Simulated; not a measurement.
Reactions of CH$_{6}$BNO, SMILES `CB(N)O`.

Gas-phase electronic energies from the program, PBE0-D4/def2-TZVP geometries. CCSD(T)/CBS adds triple-zeta CCSD(T) − MP2 to the extrapolated MP2 energy (def2 sets, frozen cores). Small cases extrapolate CCSD(T) itself. Functionals use def2-TZVPP. For Se outer-core shells are correlated without core-valence functions, which leaves a few kJ/mol of doubt a bond. Scalar relativity is left out up to krypton. Each species was taken in one conformer, which may not be the lowest.

```
                                             reaction  CCSD(T)/CBS(def2) (eV)
`CB(N)O` + `FC1C[SiH2]S1` → `NB(O)F` + `CC1C[SiH2]S1`                   -1.72
                 `CB(N)O` + H₂Se → `NB(O)[SeH]` + CH₄                   -0.48
  `CB(N)O` + `O=CO[SiH2]F` → `NB(O)[SiH2]F` + `COC=O`                    2.12
                      `CB(N)O` + H₂O → `NB(O)O` + CH₄                   -1.15
                   `CB(N)O` + CH₃SH → `CSB(C)O` + NH₃                       ?
```

Question: Fill in the missing values. (An estimate is asked.)

Answer: Computed: `CB(N)O` + CH₃SH → `CSB(C)O` + NH₃: +0.34 eV.

Largest T1 diagnostic: 0.015, for `COC=O`.

Extrapolated directly: `CB(N)O` + H₂O → `NB(O)O` + CH₄.

Wall times of runs on species here (3 to 13 atoms): PBE0-D4/def2-TZVPP single point (15 runs), 0.2 to 3.4 s each; PBE0-D4/def2-TZVP vibrational analysis (12 runs), 0.8 s to 3.2 min each. They ran on 2 to 4 threads of various AMD EPYC, Arm Neoverse and Intel Xeon processors (where recorded). Some hosts were shared, so the times are rough. The program was a development build.
